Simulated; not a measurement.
Values are calculated unless marked as measured or tabulated.
Th II, 89 electrons, occupied as [Rn] 6d1 7s2 (the NIST ground configuration).

Level of theory: scalar-relativistic Kohn-Sham, Slater X-alpha with alpha = 0.952, spin-polarised, spherical densities, finite nucleus; open shells are filled with parallel spins first (spin-orbit coupling, left out, can overturn this in heavy ions); Fermi nuclear charge, rms radius 5.7848 fm (a radial shooting solver on a logarithmic mesh with Libxc functionals).

Energy parts (eV):
total: -723732.60
kinetic: 842596.10
electron-nucleus: -1819976.75
Hartree: 270483.54
exchange: -16835.48

Orbitals (lengths in bohr, moments of r in powers of bohr; <r^-3> diverges for s and p1/2):
orbital  occ.  eigenvalue (eV)  <r^-3>      <r>
1s down     1        -110270.4       -  0.01409
1s up       1        -110270.4       -  0.01409
2s up       1        -20527.94       -  0.05912
2s down     1        -20527.91       -  0.05912
2p up       3        -17216.77   43600  0.05472
2p down     3        -17216.75   43600  0.05472
3s up       1        -5174.437       -   0.1523
3s down     1        -5174.424       -   0.1523
3p up       3        -4247.791   10520   0.1559
3p down     3        -4247.778   10520   0.1559
3d up       5        -3413.756    1195   0.1416
3d down     5        -3413.737    1195   0.1416
4s up       1        -1318.860       -   0.3302
4s down     1        -1318.838       -   0.3302
4p up       3        -1014.536    2747   0.3543
4p down     3        -1014.513    2747   0.3543
4d up       5        -697.8956   283.5   0.3676
4d down     5        -697.8688   283.6   0.3676
4f up       7        -358.3319   63.05   0.3654
4f down     7        -358.3037   63.05   0.3654
5s up       1        -301.9427       -   0.6909
5s down     1        -301.8675       -   0.6909
5p up       3        -208.1430   639.2   0.7755
5p down     3        -208.0687   639.1   0.7755
5d up       5        -106.5999   53.41   0.9120
5d down     5        -106.5132   53.44   0.9115
6s up       1         -57.7815       -    1.503
6s down     1         -57.3398       -    1.496
6p up       3         -34.2329   112.1    1.816
6p down     3         -33.4957   114.6    1.804
6d up       1         -11.8142   5.596    2.656
7s up       1         -11.6127       -    3.499
6d down     0         -10.7895   5.605    2.683
7s down     1         -10.7821       -    3.583

The highest occupied level is 7s down at -10.782 eV. The configuration is held as typed, so some empty levels lie below it. The density falls to 0.001 e/bohr^3 at r = 4.94 bohr. Spin moment in Bohr magnetons: 1.

Cost: the calculation behind this took 0.32 s of wall time on one thread (processor not recorded).
